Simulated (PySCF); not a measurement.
Isomers of C6H4ClF.

All values: PBE0/pcSseg-1 (PySCF) at GFN2-xTB geometries, gas phase, one conformer each.

Question: Rank by LUMO energy, highest first.
A. `F[C@@]12C=C[C@@H]1C(Cl)=C2`
B. `Fc1cccc(Cl)c1`
C. `CC#CC#C[C@@H](F)Cl`

Answer: B (-0.85 eV), A (-1.17 eV), C (-1.36 eV).

Question: Rank by HOMO–LUMO gap, lowest first.
A. `FC1=CC(Cl)=CC=C1`
B. `C=C1C=C(Cl)/C1=C/F`
C. `Fc1ccc(cc1)Cl`
D. `F[C@@]12C=C[C@@H]1C(Cl)=C2`

Answer: B (5.56 eV), D (6.16 eV), C (6.30 eV), A (6.56 eV).

Question: Rank by the lowest IAO charge on any atom, lowest value first.
A. `C1[C@@H]2C(Cl)=C[C@]2(F)C=1`
B. `Fc1cccc(Cl)c1`
C. `C(#CC#C[C@H](Cl)F)C`
D. `C=C1C=C(Cl)/C1=C\F`

Answer: C (-0.438 e), D (-0.350 e), A (-0.291 e), B (-0.265 e).

All values together:

| SMILES | μ (D) | HOMO (eV) | LUMO (eV) | lowest IAO charge (e) | highest IAO charge (e) | lowest Hirshfeld charge (e) | highest Hirshfeld charge (e) |
| --- | --- | --- | --- | --- | --- | --- | --- |
| Fc1ccc(Cl)cc1 | 0.18 | -7.19 | -0.89 | -0.268 (F) | +0.293 (C) | -0.085 (F) | +0.090 (C) |
| CC#CC#C[C@@H](F)Cl | 3.89 | -7.50 | -1.36 | -0.438 (C) | +0.186 (H) | -0.096 (F) | +0.106 (C) |
| C=C1C=C(Cl)/C1=C/F | 0.93 | -6.82 | -1.26 | -0.340 (C) | +0.170 (H) | -0.108 (C) | +0.067 (H) |
| F[C@@]12C=C[C@@H]1C(Cl)=C2 | 1.38 | -7.33 | -1.17 | -0.291 (F) | +0.319 (C) | -0.113 (F) | +0.098 (C) |
| Fc1cccc(Cl)c1 | 1.59 | -7.41 | -0.85 | -0.265 (F) | +0.305 (C) | -0.081 (F) | +0.095 (C) |
| C=C1C=C(Cl)/C1=C\F | 2.04 | -6.86 | -1.30 | -0.350 (C) | +0.170 (H) | -0.114 (C) | +0.067 (H) |
| Fc1ccccc1Cl | 2.62 | -7.36 | -0.83 | -0.258 (F) | +0.286 (C) | -0.078 (F) | +0.080 (C) |

Cost: 7 timed runs behind this (PBE0/pcSseg-1 NMR shielding; inputs of 12 atoms) took 13 to 32 s of wall time each (median 30 s), on one thread (processor not recorded).
